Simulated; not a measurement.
Values are calculated unless marked as measured or tabulated.
Re2+, configuration [Kr] 4d10 4f14 5s1 5p6 5d6 (not the ground configuration). Level of theory: scalar-relativistic Kohn-Sham, r2SCAN, spin-polarised, spherical densities, finite nucleus; open shells are filled with parallel spins first (spin-orbit coupling, left out, can overturn this in heavy ions); meta-GGA in the generalised Kohn-Sham scheme; Fermi nuclear charge, rms radius 5.3698 fm (a radial shooting solver on a logarithmic mesh with Libxc functionals).

Normalised radial functions P(r) = r R(r), r in bohr:

r	5s up	5d down
0.0007817	0.0562	0.0000
0.001223	0.0787	0.0000
0.001915	0.1078	0.0000
0.002997	0.1421	0.0001
0.004691	0.1759	0.0004
0.007342	0.1944	0.0012
0.01149	0.1694	0.0039
0.01799	0.0655	0.0121
0.02815	-0.1239	0.0346
0.04442	-0.2939	0.0885
0.06952	-0.1854	0.1794
0.1088	0.2598	0.2503
0.1703	0.3758	0.1373
0.2666	-0.3496	-0.2113
0.4172	-0.5063	-0.3628
0.6531	0.6575	0.0890
1.022	1.1454	0.6880
1.6	0.5109	0.7900
2.504	0.0711	0.4776
3.951	0.0019	0.1485
6.184	0.0000	0.0177

5s up: eigenvalue -108.16 eV, 4 radial nodes at r = 0.0214, 0.0855, 0.222, 0.520 bohr, <r> = 1.04 bohr, 90 % of the charge inside 1.49 bohr. 5d down: eigenvalue -20.175 eV, 2 radial nodes at r = 0.207, 0.614 bohr, <r> = 1.76 bohr, 90 % of the charge inside 2.74 bohr.

Run time: the run behind this needed 0.24 s (wall time) on one thread (processor not recorded).
